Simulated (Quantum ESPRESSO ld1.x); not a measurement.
Q: Species: neutral protactinium. Configuration: [Hg] 5f2 6p5.5 6d1.5 7s2 (fractional occupations, a model configuration). Method: scalar-relativistic Kohn-Sham, PBEsol, spin-unpolarised, spherical densities, point nucleus; computed with ld1.x of Quantum ESPRESSO 7.5. Some entries of the table are withheld. Estimate them.

orbital  occ.  eigenvalue (eV)  r(max) (bohr)  <1/r> (bohr^-1)
1s          2      -113019.505         0.0083            120.6
2s          2       -21044.414          0.049            28.40
2p          6       -17539.366            (1)            23.81
3s          2        -5293.376          0.139            10.47
3p          6        -4318.204          0.141            9.180
3d         10        -3460.372          0.116            8.529
4s          2        -1339.177          0.309            4.564
4p          6              (2)          0.329            4.022
4d         10         -696.073          0.335            3.633
4f         14         -350.168          0.290            3.287
5s          2         -295.860          0.645            2.048
5p          6         -198.075          0.715            1.766
5d         10          -94.290          0.813            1.458
6s          2          -46.730           1.38           0.8749
6p        5.5          -23.230           1.64           0.6971
7s          2           -4.392           3.49           0.3101
5f          2           -3.335           1.11           0.8663
6d        1.5           -2.757           2.43           0.4046

A: 
(1) 2p r(max) (bohr): 0.042
(2) 4p eigenvalue (eV): -1020.647

The run behind this took 0.97 s of wall time on one thread (processor not recorded).
